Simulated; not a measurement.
Reactions of `BC(=O)N=C`.

Gas-phase electronic energies from the program, PBE0-D4/def2-TZVP geometries. CCSD(T)/CBS adds triple-zeta CCSD(T) − MP2 to the extrapolated MP2 energy (def2 sets, frozen cores). This one scheme is used for every species. DFT in def2-TZVPP. One conformer a species, not always the lowest. Close contacts that the SMILES don't draw, and that count in the energies: O···B 1.66 Å in `BC(=O)N=C`; O···B 1.68 Å in `BC(N)=O`.

```
                                                 reaction  ωB97M-V (eV)  CCSD/CBS(def2) (eV)
`BC(=O)N=C` + `CCN[SiH2]Cl` → `BN(CC)[SiH2]Cl` + `C=NC=O`         -1.36                -1.49
`BC(=O)N=C` + `C=C([SiH3])S` → `BSC(=C)[SiH3]` + `C=NC=O`         -1.04                -1.18
  `BC(=O)N=C` + `C=CN[SiH3]` → `BN([SiH3])C=C` + `C=NC=O`         -1.34                -1.49
    `BC(=O)N=C` + `CCN[SiH3]` → `BN([SiH3])CC` + `C=NC=O`         -1.46                -1.59
  `BC(=O)N=C` + `CC(O)[SiH3]` → `BOC(C)[SiH3]` + `C=NC=O`         -1.52                -1.65
                    `BC(=O)N=C` + NH₃ → `BC(N)=O` + `C=N`         -0.52                -0.52
```

Task: Give the CCSD(T)/CBS values in the same order. (Best estimate.)

Result: the program gave: -1.46, -1.15, -1.46, -1.55, -1.59, -0.48 eV.

Largest T1 diagnostic: 0.018, for `BC(=O)N=C`.

Wall times of runs on species here: PBE0-D4/def2-TZVP vibrational analysis (12 runs), 7.5 s to 7.2 min each. They ran on 2 to 4 threads of various AMD EPYC, Arm Neoverse and Intel Xeon processors (where recorded), plus one NVIDIA H100 GPU for 2 of the runs. Some shared hosts and GPUs; development build.
